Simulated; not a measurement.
Values are calculated unless marked as measured or tabulated.
The californium ion Cf36+, 62 electrons, occupied as [Kr] 4d10 4f14 5s2 (the NIST ground configuration). Code: a radial shooting solver on a logarithmic mesh with Libxc functionals. Model: Dirac Kohn-Sham, PBE, spin-unpolarised, spherical densities, finite nucleus; Fermi nuclear charge, rms radius 5.84 fm (estimated from 0.836 A^(1/3) + 0.57 fm). Some entries of the table are withheld. Estimate them.

orbital,occ.,eigenvalue (eV),<r^2> (bohr^2)
1s1/2,2,-136308.6,0.0002181
2s1/2,2,-27042.02,0.003175
2p1/2,2,-26213.55,0.002150
2p3/2,4,-20942.67,0.003305
3s1/2,2,(1),0.02053
3p1/2,2,-7423.223,0.01828
3p3/2,4,-6183.736,0.02427
3d3/2,4,-5574.831,0.01803
3d5/2,6,-5332.275,0.01960
4s1/2,2,-2865.472,0.09238
4p1/2,2,-2686.097,0.09098
4p3/2,4,-2344.079,0.1152
4d3/2,4,-2059.613,(2)
4d5/2,6,-1996.969,(3)
4f5/2,6,-1624.222,0.1043
4f7/2,8,-1606.450,0.1073
5s1/2,2,-1407.364,0.3271

Answer. 
(1) 3s1/2 eigenvalue (eV): -7808.914
(2) 4d3/2 <r^2> (bohr^2): 0.1113
(3) 4d5/2 <r^2> (bohr^2): 0.1184

Timing: the run behind this took 0.11 s of wall time on one thread (processor not recorded).
